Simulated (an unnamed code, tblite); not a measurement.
Removing and adding an electron: C₆H₂₂Si₆, a cluster cut from zinc blende SiC (hydrogen-capped). Charge 0, multiplicity 1. Geometry: PBE-D4/def2-SVP. The unnamed code, gas phase; energy differences of separate SCF runs; the oxidised species was run as a doublet alone; the reduced species was run as a doublet alone.

Cartesian coordinates in Å:
```
Si 0.2734 3.2863 -0.6255
Si -1.4755 -0.7402 -1.7310
Si 2.7184 1.8088 0.7807
Si 0.9099 -2.1833 -0.3592
Si -0.1739 0.5299 0.8605
Si -1.9755 -3.4890 -0.2349
C 1.9407 3.4602 0.2630
C 0.1098 -0.4970 -0.7129
C -0.8957 2.2307 0.4295
C -2.6933 -1.8090 -0.7476
C 1.4602 0.8066 1.7840
C -0.3013 -3.2566 0.6274
H 0.4874 2.6204 -1.9622
H -0.3280 4.6450 -0.8886
H -1.1404 -1.4315 -3.0290
H -2.0970 0.5911 -2.0777
H 3.1125 1.0346 -0.4527
H 3.9727 2.0461 1.5853
H 1.2375 -2.8694 -1.6620
H 2.2050 -2.0118 0.3970
H -1.1385 -0.2142 1.7561
H -1.7791 -4.3350 -1.4676
H -2.9373 -4.2154 0.6735
H 2.6510 4.0245 -0.3789
H 1.7840 4.0727 1.1790
H 0.8230 0.0766 -1.3495
H -1.8678 2.1158 -0.0956
H -1.1042 2.7743 1.3777
H -3.6151 -1.9710 -1.3467
H -2.9954 -1.2545 0.1679
H 1.9088 -0.1671 2.0751
H 1.2421 1.3554 2.7270
H 0.1539 -4.2520 0.8195
H -0.4722 -2.7820 1.6185
```

The xTB rows come from tblite. Single mean-field runs in def2-TZVP are fitted with def2-universal-jkfit. HOMO above LUMO, or a gap near zero within one spin, warns that the state may not be the lowest or that an electron is smeared out.

```csv
level,−HOMO (eV),vertical IE (eV),−LUMO (eV),vertical EA (eV),HOMO–LUMO gap (eV),IE − EA (eV),remarks
GFN2-xTB,10.16,12.06,5.15,3.32,5.01,8.75,–
PBE-D4/def2-TZVP,6.77,–,0.68,-0.82,6.09,–,"HOMO above zero (-1 doublet), gap within one spin near zero (-1 doublet)"
PBE0-D4/def2-TZVP,7.95,9.33,-0.13,-1.16,8.08,10.49,HOMO above zero (-1 doublet)
```

**Question.** Estimate the rows for GFN1-xTB, r2SCANh-D4/def2-TZVP.

**Answer.** 
| level | −HOMO (eV) | vertical IE (eV) | −LUMO (eV) | vertical EA (eV) | HOMO–LUMO gap (eV) | IE − EA (eV) | remarks |
| --- | --- | --- | --- | --- | --- | --- | --- |
| GFN1-xTB | 11.19 | 12.99 | 5.58 | 3.78 | 5.61 | 9.21 | – |
| r2SCANh-D4/def2-TZVP | 7.47 | 9.13 | 0.09 | -1.21 | 7.39 | 10.34 | HOMO above zero (-1 doublet) |

Relaxing the reduced species (PBE-D4/def2-SVP) changes its energy by -0.21 eV at PBE-D4/def2-TZVP, so the adiabatic electron affinity to this nearest minimum is -0.61 eV. At PBE0-D4/def2-TZVP it is -0.95 eV. The highest occupied level of the relaxed charge -1 doublet lies above zero (up to 1.96 eV). By energy differences, losing it releases 0.61 eV (each at its own geometry, to the charge 0 singlet, at PBE-D4/def2-TZVP).  Run but left out: PBE-D4/def2-TZVP (charge +1 doublet: an occupied level 0.05 eV above an empty one).   A HOMO above zero means that the electron is unbound at that level or that self-interaction error raises the level; the energy of removing that electron tells which. Raw xTB energy differences between charge states are shifted by several eV; the methods need an empirical correction for them. Sets without diffuse functions give affinities that are too small. A negative affinity means that the extra electron isn't bound; its size then hangs on the basis.

Wall time of the runs with 34 atoms in the input: PBE0-D4/def2-TZVP single point in the unnamed code (3 runs), 6 to 17 s each on one NVIDIA H100 GPU, with 2 threads; PBE-D4/def2-TZVP single point in the unnamed code (3 runs), 7.5 to 14 s each on one NVIDIA H100 GPU, with 2 threads; r2SCANh-D4/def2-TZVP single point in the unnamed code (3 runs), 7.5 to 16 s each on one NVIDIA H100 GPU, with 2 threads. They ran on 2 threads of AMD EPYC 7R13, plus one NVIDIA H100 GPU. The hosts and some GPUs were shared with other jobs. The unnamed code was a development build.
